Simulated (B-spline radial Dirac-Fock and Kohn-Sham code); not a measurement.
## Energy-loss ionisation edge N1 (4s) of Pb

System: the Pb atom, configuration [Xe] 4f14 5d10 6s2 6p2. Level of theory: the first Born approximation with generalised oscillator strengths from a Dirac-Hartree-Slater potential (longitudinal and transverse terms; continuum final states only, so no white lines or fine structure); a radial atomic solver. The edge is taken at 891.8 eV (tabulated value).

Generalised oscillator strength df/dE of the whole subshell in 10⁻³ per eV, against momentum transfer:

| q (1/a₀) | 6 eV above | 15 eV above | 50 eV above | 150 eV above |
| --- | --- | --- | --- | --- |
| 0.0400 | 0.412 | 0.404 | 0.401 | 0.365 |
| 0.0695 | 0.412 | 0.404 | 0.401 | 0.365 |
| 0.121 | 0.412 | 0.404 | 0.401 | 0.366 |
| 0.210 | 0.411 | 0.404 | 0.401 | 0.366 |
| 0.365 | 0.411 | 0.404 | 0.401 | 0.366 |
| 0.634 | 0.409 | 0.404 | 0.402 | 0.368 |
| 1.10 | 0.402 | 0.404 | 0.402 | 0.372 |
| 1.91 | 0.384 | 0.399 | 0.401 | 0.383 |
| 3.33 | 0.360 | 0.382 | 0.389 | 0.411 |
| 5.78 | 0.474 | 0.481 | 0.452 | 0.488 |
| 10.0 | 0.249 | 0.340 | 0.431 | 0.431 |
| 17.5 | 0.000577 | 0.00323 | 0.00793 | 0.00993 |
| 30.3 | 0.000406 | 0.000707 | 0.00119 | 0.00134 |

As q goes to zero the values tend to the optical oscillator strength. At 150 eV above the edge the largest value on this grid is at q = 5.78 per a₀; a free electron at rest would take up the loss of 1042 eV at q = 8.75 per a₀, where the Bethe ridge forms once the loss is well above the edge energy.

Values without a named source are computed, but for edge energies of neutral atoms, which are taken from tables.
